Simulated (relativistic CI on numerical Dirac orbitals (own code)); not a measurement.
## Inner-shell lines of Cm66+

Computed by Dirac-Coulomb-Breit CI, separate exchange-only KLI orbitals for each configuration, model QED (radiative potential, 1s self-energy scaled to tabulated hydrogen-like ionisation energies), valence Slater integrals scaled by 0.9 (own radial code, finite nucleus).

Configuration list (outside the closed core 1s2 2s2 3s2 3p6 3d10): 2p6 4s2, 2p5 4s2 4d, 2p5 4s2 5s, 2p5 4s2 5d, 2p5 4s 4p 5d, 2p6 4s 4p, 2p5 4s 4p 5s. Levels of other configurations are missing.

The table holds the strongest lines. The upper levels have an inner-shell vacancy. Auger decay, open to those above the ionisation limit, is not computed, and radiative decays to configurations outside the model are missing too. Absolute energies can be off by a few tenths of a per cent, and at this charge the scaling can make term splittings too narrow, so close lines can change order. LS names give the leading component, which can be well under half, for lower levels too. Brackets number the levels in order of energy.

| E (eV) | Upper | Lower | A (s⁻¹) | gA (s⁻¹) |
| --- | --- | --- | --- | --- |
| 18866.9 | 2p5 4s2 4d 3P°_1 [8] | 2p6 4s2 1S_0 [1] | 1.31e+14 | 3.93e+14 |
| 18962.2 | 2p5 4s2 4d 1P°_1 [13] | 2p6 4s2 1S_0 [1] | 2.01e+15 | 6.02e+15 |
| 20564.1 | 2p5 4s 4p 5d 3P_0 [69] | 2p6 4s 4p 3P°_1 [3] | 8.90e+14 | 8.90e+14 |
| 20564.9 | 2p5 4s 4p 5d 3D_1 [70] | 2p6 4s 4p 3P°_1 [3] | 5.78e+14 | 1.73e+15 |
| 20565.4 | 2p5 4s 4p 5d 3D_1 [57] | 2p6 4s 4p 3P°_0 [2] | 8.71e+14 | 2.61e+15 |
| 20565.8 | 2p5 4s 4p 5s 1P_1 [71] | 2p6 4s 4p 3P°_1 [3] | 2.64e+14 | 7.91e+14 |
| 20566.1 | 2p5 4s 4p 5d 3D_2 [72] | 2p6 4s 4p 3P°_1 [3] | 8.50e+14 | 4.25e+15 |
| 20569.4 | 2p5 4s 4p 5d 3D_3 [107] | 2p6 4s 4p 3P°_2 [4] | 1.42e+14 | 9.97e+14 |
| 20569.5 | 2p5 4s 4p 5d 1D_2 [121] | 2p6 4s 4p 1P°_1 [5] | 2.46e+14 | 1.23e+15 |
| 20569.8 | 2p5 4s2 5d 1P°_1 [31] | 2p6 4s2 1S_0 [1] | 9.31e+14 | 2.79e+15 |
| 20571.9 | 2p5 4s 4p 5d 3P_2 [110] | 2p6 4s 4p 3P°_2 [4] | 6.76e+14 | 3.38e+15 |
| 20573.1 | 2p5 4s 4p 5d 1P_1 [125] | 2p6 4s 4p 1P°_1 [5] | 8.90e+14 | 2.67e+15 |
| 20573.3 | 2p5 4s 4p 5d 3D_3 [112] | 2p6 4s 4p 3P°_2 [4] | 3.53e+14 | 2.47e+15 |
| 20573.5 | 2p5 4s 4p 5d 3P_1 [113] | 2p6 4s 4p 3P°_2 [4] | 8.81e+14 | 2.64e+15 |
| 20573.6 | 2p5 4s 4p 5d 3P_2 [126] | 2p6 4s 4p 1P°_1 [5] | 2.27e+14 | 1.13e+15 |
| 20574.4 | 2p5 4s 4p 5d 3P_2 [114] | 2p6 4s 4p 3P°_2 [4] | 1.45e+14 | 7.23e+14 |
| 20574.9 | 2p5 4s 4p 5d 1S_0 [127] | 2p6 4s 4p 1P°_1 [5] | 9.29e+14 | 9.29e+14 |
| 20578.3 | 2p5 4s 4p 5d 3D_3 [117] | 2p6 4s 4p 3P°_2 [4] | 3.32e+14 | 2.33e+15 |
| 20582.6 | 2p5 4s 4p 5d 1D_2 [129] | 2p6 4s 4p 1P°_1 [5] | 3.97e+14 | 1.98e+15 |
| 20603.7 | 2p5 4s 4p 5d 3D_3 [128] | 2p6 4s 4p 3P°_2 [4] | 5.55e+13 | 3.88e+14 |
| 23582.5 | 2p5 4s2 4d 3D°_1 [131] | 2p6 4s2 1S_0 [1] | 1.46e+15 | 4.37e+15 |
| 25228.1 | 2p5 4s 4p 5d 3F_2 [149] | 2p6 4s 4p 3P°_1 [3] | 3.18e+14 | 1.59e+15 |
| 25229.4 | 2p5 4s 4p 5d 3D_1 [150] | 2p6 4s 4p 3P°_1 [3] | 5.41e+14 | 1.62e+15 |
| 25230.1 | 2p5 4s 4p 5d 3P_0 [151] | 2p6 4s 4p 3P°_1 [3] | 6.68e+14 | 6.68e+14 |
| 25231.2 | 2p5 4s 4p 5d 3D_1 [147] | 2p6 4s 4p 3P°_0 [2] | 5.84e+14 | 1.75e+15 |
| 25237.1 | 2p5 4s2 5d 3D°_1 [143] | 2p6 4s2 1S_0 [1] | 6.89e+14 | 2.07e+15 |
| 25238.5 | 2p5 4s 4p 5d 3D_1 [180] | 2p6 4s 4p 1P°_1 [5] | 2.99e+14 | 8.96e+14 |
| 25239.5 | 2p5 4s 4p 5d 3P_2 [174] | 2p6 4s 4p 3P°_2 [4] | 6.24e+14 | 3.12e+15 |
| 25241.0 | 2p5 4s 4p 5d 3D_1 [181] | 2p6 4s 4p 1P°_1 [5] | 3.70e+14 | 1.11e+15 |
| 25241.5 | 2p5 4s 4p 5d 3F_2 [182] | 2p6 4s 4p 1P°_1 [5] | 6.49e+14 | 3.25e+15 |
| 25241.8 | 2p5 4s 4p 5d 3D_3 [176] | 2p6 4s 4p 3P°_2 [4] | 6.45e+14 | 4.51e+15 |
| 25241.9 | 2p5 4s 4p 5d 5P_1 [177] | 2p6 4s 4p 3P°_2 [4] | 6.12e+14 | 1.84e+15 |
| 25243.0 | 2p5 4s 4p 5d 3P_0 [183] | 2p6 4s 4p 1P°_1 [5] | 6.77e+14 | 6.77e+14 |
| 25243.7 | 2p5 4s 4p 5d 3D_1 [152] | 2p6 4s 4p 3P°_1 [3] | 1.12e+14 | 3.35e+14 |
| 25244.2 | 2p5 4s 4p 5d 3D_2 [153] | 2p6 4s 4p 3P°_1 [3] | 2.85e+14 | 1.43e+15 |

Cost: the run behind this took 0.55 s of wall time on one thread (processor not recorded).
